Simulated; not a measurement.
Correlation energies from several functionals, in hartree. Species: Yb2+ [Xe] 4f14; Ti4+ [Ar]; Rb [Kr] 5s1; Am [Rn] 5f7 7s2. Method: non-relativistic Kohn-Sham, PBE, spin-polarised, spherical densities, point nucleus; computed with a radial shooting solver on a logarithmic mesh with Libxc functionals. Every spin shell is full or empty, so the densities are truly spherical. Functionals are evaluated on that one density, not self-consistently.

functional     Yb2+      Ti4+       Rb       Am
PW92        -7.0468   -1.5857  -3.3448  -10.017
VWN5        -7.0766   -1.5933  -3.3598  -10.056
PZ          -7.0501   -1.5827  -3.3428  -10.021
Wigner      -3.6932  -0.95744  -1.9277  -5.0428
Chachiyo    -6.9664   -1.5602  -3.2971  -9.9052
PBEsol      -4.5943  -0.88812  -2.0551  -6.6658
P86         -4.6063  -0.87775  -2.0494  -6.7025
PW91        -4.4012  -0.84359  -1.9509  -6.3962
AM05        -6.6221   -1.4454  -3.0923  -9.4709
OP (B88)    -3.6192  -0.79828  -1.7203  -5.0639
r2SCAN      -4.1668  -0.75694  -1.8132  -6.0531
B95         -5.0830  -0.93050  -2.1632  -7.4560
Tao-Mo      -3.9984  -0.71181  -1.7194  -5.8558

Timing: 4 timed runs behind this took 0.2 to 0.51 s of wall time each, on one thread (processor not recorded).
